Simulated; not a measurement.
The scandium ion Sc3+, configuration [Ar].

Method: scalar-relativistic Kohn-Sham, HCTH/407, spin-polarised, spherical densities, point nucleus; computed with a radial shooting solver on a logarithmic mesh with Libxc functionals.

Energy parts (hartree):
| part | energy |
|---|---|
| total | -762.80810 |
| kinetic | 768.44173 |
| electron-nucleus | -1790.55318 |
| Hartree | 297.81352 |
| exchange-correlation | -38.51016 |

Orbitals (lengths in bohr, moments of r in powers of bohr; <r^-3> diverges for s and p1/2; r(max) is where P^2 peaks):
orbital  occ.  eigenvalue (hartree)   r(max)  <r^-3>
1s          2             -162.7168  0.04785       -
2s          2             -18.72260   0.2836       -
2p          6             -15.57829   0.2322   224.1
3s          2              -3.20437   0.9197       -
3p          6              -2.40025   0.9544   26.30

The highest occupied level is 3p at -65.314 eV. Summed over all electrons, <r^2> = 12.39 bohr^2, which gives a Langevin (diamagnetic) susceptibility term of -9.81 x 10^-6 cm^3/mol. The density falls to 0.001 e/bohr^3 at r = 2.72 bohr. For comparison, the ionisation energy in NIST's Atomic Spectra Database is 73.489 eV (measured). In exact Kohn-Sham theory the highest level is minus the ionisation energy, but local and semilocal functionals leave it too shallow, through self-interaction and a potential that decays too fast; potentials with the right tail come closer.

Time and hardware: the calculation behind this needed 0.12 s of wall time on one thread (processor not recorded).
